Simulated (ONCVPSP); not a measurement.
Pseudopotential generation for curium: ONCV, LDA (Perdew-Wang 92), scalar-relativistic.

curium (Cm), optimised norm-conserving Vanderbilt (ONCV), made with ONCVPSP 4.0.1 (LDA (Perdew-Wang 92), scalar-relativistic). Core [Xe] 4f14 5d10 6s2, reference 5f6 6p6 6d2 7s2. Waves: 7s: rc 2.45 bohr, ncon 3, nbas 7, qcut 2.5 1/bohr, 2 projectors, debl 0.7 Ha; 6p: rc 2.65 bohr, ncon 4, nbas 7, qcut 4.5 1/bohr, 2 projectors, debl 3 Ha; 6d: rc 2.35 bohr, ncon 4, nbas 8, qcut 4.3 1/bohr, 1 projector; 5f: rc 1.25 bohr, ncon 4, nbas 8, qcut 15.3 1/bohr, 2 projectors, debl 2.8 Ha. Local part: polynomial inside 0.85 bohr (lpopt 5, dvloc0 3 Ha). Core correction: none.

* Cutoffs needed: 76 Ha and 88 Ha (the cutoffs (Ha) at which the residual kinetic energy of the hardest occupied pseudo-wave falls to 1 and 0.1 mHa per electron)
* Ghost test: ghosts flagged at negative energy: s at -390.3 eV, s at -56.0 eV, p at -204.3 eV, d at -112.0 eV; GHOST(+) flagged for s at 91.9 eV; a true bound ghost makes a file unfit for plane-wave use
* Largest excitation error: -332 meV (all-electron minus pseudo) for 5f7 6p6 6d1 7s0, out of 4 test configurations

Timing: the ONCVPSP run behind this took 6.8 s of wall time on one thread (processor not recorded).
